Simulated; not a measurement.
# Two structures, one formula

The two ends of one reaction step of C2H8MgO, singlet (PBE0-D4/def2-TZVP).

A:

```
12
angstrom
Mg -0.3856 -1.5153 -0.1805
H -1.1843 -2.5002 -1.3653
C 0.6248 -1.0816 1.6134
H -0.9814 0.3291 -2.0189
O -0.5443 0.3196 -1.1631
C -0.0934 1.6176 -0.7848
H 0.7730 -1.9694 2.2383
H 0.0842 -0.3566 2.2357
H 1.6231 -0.6586 1.4416
H -0.9340 2.3091 -0.6961
H 0.6315 2.0013 -1.5058
H 0.3864 1.5050 0.1855
```

B:

```json
{"atom": "Mg1", "x (Å)": "0.1511", "y (Å)": "-0.2372", "z (Å)": "0.5467"}
{"atom": "H2", "x (Å)": "-0.2839", "y (Å)": "-1.9653", "z (Å)": "-1.2427"}
{"atom": "C3", "x (Å)": "0.5765", "y (Å)": "-1.6932", "z (Å)": "1.9598"}
{"atom": "H4", "x (Å)": "-0.3980", "y (Å)": "-1.2973", "z (Å)": "-1.5697"}
{"atom": "O5", "x (Å)": "-0.1836", "y (Å)": "1.1217", "z (Å)": "-0.5428"}
{"atom": "C6", "x (Å)": "-0.4090", "y (Å)": "2.2508", "z (Å)": "-1.2940"}
{"atom": "H7", "x (Å)": "-0.2823", "y (Å)": "-2.3507", "z (Å)": "2.1307"}
{"atom": "H8", "x (Å)": "0.8502", "y (Å)": "-1.2629", "z (Å)": "2.9279"}
{"atom": "H9", "x (Å)": "1.4095", "y (Å)": "-2.3291", "z (Å)": "1.6428"}
{"atom": "H10", "x (Å)": "-1.4052", "y (Å)": "2.6783", "z (Å)": "-1.1043"}
{"atom": "H11", "x (Å)": "-0.3505", "y (Å)": "2.0426", "z (Å)": "-2.3734"}
{"atom": "H12", "x (Å)": "0.3251", "y (Å)": "3.0425", "z (Å)": "-1.0811"}
```

Computed with an electronic-structure code (basis: def2-TZVPP); correlated methods freeze the cores. The outer core shell of Li, Na, Mg and K is correlated. The def2 sets are not built for correlating such inner shells, so the correlated values are less sure here. B3LYP uses VWN-RPA correlation.

Question: Which structure is lower at CCSD(T), and by how much? (To be estimated.)

Answer: By the calculation: B, by 0.288 eV (electronic energy, against the other). By their contacts, A is C₂H₈MgO ([CH3][OH][MgH][CH3]) and B is a complex of C₂H₆MgO ([CH3][O][Mg][CH3]) + H₂.

All methods give the same order:

| method | E(B) − E(A) (eV) |
| --- | --- |
| SPW92 | -0.227 |
| PBE-D4 | -0.342 |
| BLYP-D4 | -0.413 |
| r2SCAN-D4 | -0.349 |
| B97M-V | -0.085 |
| PBE0-D4 | -0.268 |
| B3LYP-D4 | -0.344 |
| r2SCAN0-D4 | -0.290 |
| BHLYP-D4 | -0.256 |
| CAM-B3LYP-D4 | -0.294 |
| wB97X-V | -0.271 |
| wB97M-V | -0.277 |
| B2PLYP | -0.377 |
| PBE-QIDH | -0.294 |
| RPA on PBE | -0.265 |
| HF | -0.158 |
| MP2 | -0.403 |
| CCSD | -0.267 |
| CCSD(T) | -0.288 |

No T1 diagnostic of these runs exceeds 0.011.

Labels in which every atom is bracketed show which atoms are joined, not bond orders.

For scale, one of the runs: CCSD(T)/def2-TZVPP, 237 basis functions, launched by `dft run in.yaml --threads 4 --pin off --events-out ev --progress --plain --max-ram 9574MiB`. Time: 2 min of wall clock on 4 CPU threads of an Arm Neoverse V2; the host was shared. Peak host memory: 4.9 GiB.
